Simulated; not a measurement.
Program: an electronic-structure code. Geometries: PBE0-D4/def2-TZVP. ΔE: electronic, gas phase. CCSD(T)/CBS adds triple-zeta CCSD(T) − MP2 to the extrapolated MP2 energy (def2 sets, frozen cores). DFT in def2-TZVPP. B3LYP here is the variant with VWN-RPA as its local correlation; programs differ in this. Each species was taken in one conformer, which may not be the lowest.

Consider the substitution at a C–C bond: `Cc1cncc(C)c1` + `O[SiH](F)O[SiH2]F` → `CO[SiH](F)O[SiH2]F` + `Cc1cccnc1`.

Q: Is it downhill or uphill in electronic energy at CCSD(T)/CBS, and by how much? (An estimate is asked.)

A: the program gave: Uphill: ΔE = +16.0 kcal/mol.

Q: What do these levels give: B3LYP-D4, ωB97M-V, B2PLYP, PBE, B3LYP, MP2/def2-TZVPP, SCS-MP2/def2-TZVPP, CCSD/def2-TZVPP, CCSD(T)/def2-TZVPP, MP2/def2-QZVPP, HF/CBS(def2), CCSD/CBS(def2)? (An estimate is asked.)

A: the program gave: B3LYP-D4 14.2, ωB97M-V 15.3, B2PLYP 15.2, PBE 15.7, B3LYP 14.2, MP2/def2-TZVPP 17.9, SCS-MP2/def2-TZVPP 16.2, CCSD/def2-TZVPP 15.4, CCSD(T)/def2-TZVPP 15.8, MP2/def2-QZVPP 18.0, HF/CBS(def2) 12.3, CCSD/CBS(def2) 15.6 kcal/mol.

Largest T1 diagnostic among the species: 0.012.

In def2-TZVPP, CCSD(T) changes the Hartree–Fock value by +3.4 kcal/mol (the triples alone add +0.4 kcal/mol) and MP2 changes it by +5.5 kcal/mol.

Wall times of runs on species here (10 to 17 atoms): PBE0-D4/def2-TZVPP single point (4 runs), 2.9 to 16 s each on 2 to 4 threads, plus one NVIDIA H100 GPU for 3 of the runs; PBE0-D4/def2-TZVP vibrational analysis (2 runs), 2.1 to 2.9 min each on 2 to 4 threads, plus one NVIDIA H100 GPU for one of the runs. They ran on AMD EPYC 7B13 or AMD EPYC 7R13. The hosts and some GPUs were shared, and the program was a development build.
